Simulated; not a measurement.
Species: Zr II. Configuration: [Kr] 4d2 5s1. Method: Dirac Kohn-Sham, LDA (Slater exchange, VWN5 correlation), spin-unpolarised, spherical densities, finite nucleus; open shells fill j = l - 1/2 first; Fermi nuclear charge, rms radius 4.2694 fm; computed with a radial shooting solver on a logarithmic mesh with Libxc functionals.

Unscreened Slater integrals over Kohn-Sham orbitals (eV). Large and small components are both included. Empty in this configuration: 4d5/2.

integral,value
"F0(5s1/2,5s1/2)",7.2161
"F0(5s1/2,4d3/2)",8.4181
"G2(5s1/2,4d3/2)",2.2161
"F0(5s1/2,4p3/2)",9.0336
"G1(5s1/2,4p3/2)",0.68295
"F0(5s1/2,4p1/2)",9.0570
"G1(5s1/2,4p1/2)",0.65017
"F0(5s1/2,4d5/2)",8.4001
"G2(5s1/2,4d5/2)",2.2513
"F0(4d3/2,4d3/2)",11.638
"F2(4d3/2,4d3/2)",5.6856
"F0(4d3/2,4p3/2)",13.828
"F2(4d3/2,4p3/2)",6.3746
"G1(4d3/2,4p3/2)",7.7120
"G3(4d3/2,4p3/2)",4.6443
"F0(4d3/2,4p1/2)",13.921
"G1(4d3/2,4p1/2)",7.5869
"F0(4d3/2,4d5/2)",11.583
"F2(4d3/2,4d5/2)",5.6579
"G2(4d3/2,4d5/2)",5.6567
"G4(4d3/2,4d5/2)",3.6340
"F0(4p3/2,4p3/2)",17.794
"F2(4p3/2,4p3/2)",9.3163
"F0(4p3/2,4p1/2)",17.999
"G2(4p3/2,4p1/2)",9.4095
"F0(4p3/2,4d5/2)",13.736
"F2(4p3/2,4d5/2)",6.3028
"G1(4p3/2,4d5/2)",7.5957
"G3(4p3/2,4d5/2)",4.5736
"F0(4p1/2,4p1/2)",18.213
"F0(4p1/2,4d5/2)",13.828
"G3(4p1/2,4d5/2)",4.4950
"F0(4d5/2,4d5/2)",11.529
"F2(4d5/2,4d5/2)",5.6311
"F4(4d5/2,4d5/2)",3.6171

Timing: the calculation behind this needed 0.2 s of wall time on one thread (processor not recorded).
